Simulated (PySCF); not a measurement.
Lr⁹⁸⁺: ionisation energy

Lr⁹⁸⁺ [He] 2s2 2p1 (2P) → Lr⁹⁹⁺ [He] 2s2 (1S), as a difference of total energies. Calculation: PySCF 2.14, in an uncontracted even-tempered set (17 s from 95 bohr⁻², ratio 2.2; 13 p from 120 bohr⁻², ratio 2.2; 5 d from 450 bohr⁻², ratio 2.4; 5 f from 670 bohr⁻², ratio 2.4; 4 g from 1000 bohr⁻², ratio 2.4); the spin-free X2C one-electron Hamiltonian (Gaussian nucleus). Correlated levels: nothing frozen; virtual orbitals above 40 to 60 times the deepest correlated orbital energy dropped. The calculations carry no spin-orbit coupling.

```json
{"method": "UHF", "ionisation energy (eV)": "37004.8"}
{"method": "LDA", "ionisation energy (eV)": "36987.4"}
{"method": "PBE", "ionisation energy (eV)": "37008.4"}
{"method": "PBE0", "ionisation energy (eV)": "37007.7"}
{"method": "r2SCAN", "ionisation energy (eV)": "37014.4"}
{"method": "PBEsol", "ionisation energy (eV)": "36998.0"}
{"method": "BHandHLYP", "ionisation energy (eV)": "37009.1"}
{"method": "MP2 (all electrons)", "ionisation energy (eV)": "37005.4"}
{"method": "SCS-MP2 (all electrons)", "ionisation energy (eV)": "37005.2"}
```

A first-order spin-orbit estimate (lowest level to lowest level, LS coupling) adds 4051.3 eV.

For this ion Breit and QED terms and the two-electron picture change, all absent here, outweigh the differences among the correlated methods.

First order in ζ underestimates the shift of j = l − 1/2 levels at high Z.

For comparison: 42300 ± 500 eV (theoretical estimate listed by NIST; NIST Atomic Spectra Database, ionization energies).
